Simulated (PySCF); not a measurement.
## Distorted geometries of [Bi(CH3)3]2+

[Bi(CH3)3]2+ (singlet). PySCF 2.14.0, RKS r2SCAN, Bi def2-SVP with ECP60, C def2-SVP, H def2-SVP; non-relativistic Hamiltonian with scalar-relativistic core potentials where named; density fitting; no spin-orbit coupling. Relaxed geometry:

```xyz
13

Bi    0.0000    0.0000   -0.6190
C     2.2471    0.0000   -0.6517
H     2.5003    0.0000   -1.7304
H     2.5700    0.9279   -0.1535
H     2.5700   -0.9279   -0.1535
C    -1.1236    1.9461   -0.6517
H    -1.2502    2.1653   -1.7304
H    -2.0886    1.7617   -0.1535
H    -0.4814    2.6896   -0.1535
C    -1.1236   -1.9461   -0.6517
H    -1.2502   -2.1653   -1.7304
H    -0.4814   -2.6896   -0.1535
H    -2.0886   -1.7617   -0.1535
```

Q: Order these distorted geometries by energy above the relaxed one, lowest first.
A.
```xyz
13

Bi   -0.1304   -0.0400   -0.7662
C     2.0605   -0.1691   -0.4063
H     2.4611    0.1643   -1.7944
H     2.4890    1.1669   -0.2144
H     2.6268   -0.7557   -0.0117
C    -1.0303    1.7785   -0.5280
H    -1.0843    1.9434   -1.7578
H    -2.1793    1.8509   -0.1908
H    -0.4269    2.8195   -0.1564
C    -1.1440   -1.9548   -0.5808
H    -1.1522   -2.4295   -1.8331
H    -0.4207   -2.6803   -0.2387
H    -2.0695   -1.6943   -0.2079
```
B.
```xyz
13

Bi   -0.0553   -0.0431   -0.6152
C     2.2562   -0.0045   -0.6546
H     2.4889    0.0223   -1.7746
H     2.5537    0.9074   -0.1253
H     2.5766   -0.9035   -0.1577
C    -1.1120    1.9733   -0.6745
H    -1.2367    2.1536   -1.7536
H    -2.0641    1.7288   -0.1262
H    -0.4774    2.7000   -0.1849
C    -1.0795   -1.9328   -0.6445
H    -1.2859   -2.1611   -1.7023
H    -0.4936   -2.6698   -0.1563
H    -2.0709   -1.7705   -0.1167
```
C.
```xyz
13

Bi    0.1534   -0.0327   -0.7225
C     2.1430    0.1031   -0.5061
H     2.6219   -0.0184   -1.7241
H     2.5401    0.9446   -0.1583
H     2.4823   -0.8769   -0.2232
C    -1.0667    1.9896   -0.5584
H    -1.2535    2.0796   -1.6270
H    -2.3013    1.6847   -0.2337
H    -0.4206    2.8145   -0.1669
C    -1.1401   -1.9345   -0.5248
H    -1.3087   -2.2411   -1.8723
H    -0.4746   -2.6807   -0.1985
H    -1.9749   -1.8317   -0.1705
```

A: B (0.22 eV), C (4.07 eV), A (5.92 eV).

Q: Which forces (eV/Å) act in the one that lies 5.92 eV up?

A: 
```
Bi   2.63 -2.45  2.20
C   -5.42 15.12 -9.64
H   -0.87 -1.53  3.61
H   -1.50 -4.09  0.08
H    6.99 -8.76  5.10
C   -1.94  5.96 -2.05
H   -0.28  0.27  2.41
H    2.25 -0.73 -0.55
H   -1.11 -3.13 -0.74
C    2.17 -2.02 -6.25
H   -0.65  1.55  3.44
H    0.39 -0.24  1.26
H   -2.67  0.06  1.15
```
Forces carry noise of the integration grid, about 0.01 to 0.03 eV/Å.

No frequency check is given that shows the relaxed geometry to be a minimum.

Timing: 4 timed runs behind this (inputs of 13 atoms) took 7 to 55 s of wall time each, on 2 threads of Arm Neoverse V2. The hosts were shared with other jobs.
